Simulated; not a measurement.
Reactions of CH₃F₂In, SMILES `F[CH2][InH][F]`.

Computed with an electronic-structure code on PBE0-D4/def2-TZVP structures; ΔE is electronic, products minus reactants. CCSD(T)/CBS adds triple-zeta CCSD(T) − MP2 to the extrapolated MP2 energy (def2 sets, frozen cores). This one scheme is used for every species. Functionals use def2-TZVPP. Elements past krypton have def2 core potentials. For I, In outer-core shells are correlated without core-valence functions, which leaves a few kJ/mol of doubt a bond. Each species was taken in one conformer, which may not be the lowest.

```
                                          reaction  PBE0-D4 (kcal/mol)
`F[CH2][InH][F]` + CH₃NH₂ → `C[NH][InH][F]` + `CF`               -10.2
    `F[CH2][InH][F]` + H₂O → `[OH][InH][F]` + `CF`               -12.7
`F[CH2][InH][F]` + `N#CO` → `N#COCF` + `[F][InH2]`                 4.1
      `F[CH2][InH][F]` + HI → `[F][InH][I]` + `CF`               -42.7
  `F[CH2][InH][F]` + `NBO` → `NBOCF` + `[F][InH2]`                 2.3
```

Give the CCSD(T)/CBS values in the same order. (Estimate.)

The calculation gave: -13.0, -14.8, 5.1, -43.8, 3.8 kcal/mol.

Largest T1 diagnostic: 0.017, for `[OH][InH][F]`.

Wall-clock times of runs on species here (2 to 10 atoms): PBE0-D4/def2-TZVPP single point (13 runs), 0.2 to 2.9 s each; PBE0-D4/def2-TZVP vibrational analysis (10 runs), 0.8 to 99 s each. They ran on 2 to 4 threads of AMD EPYC 7R13 or Arm Neoverse V2 (where recorded). Some hosts were shared, so the times are rough. The program was a development build.
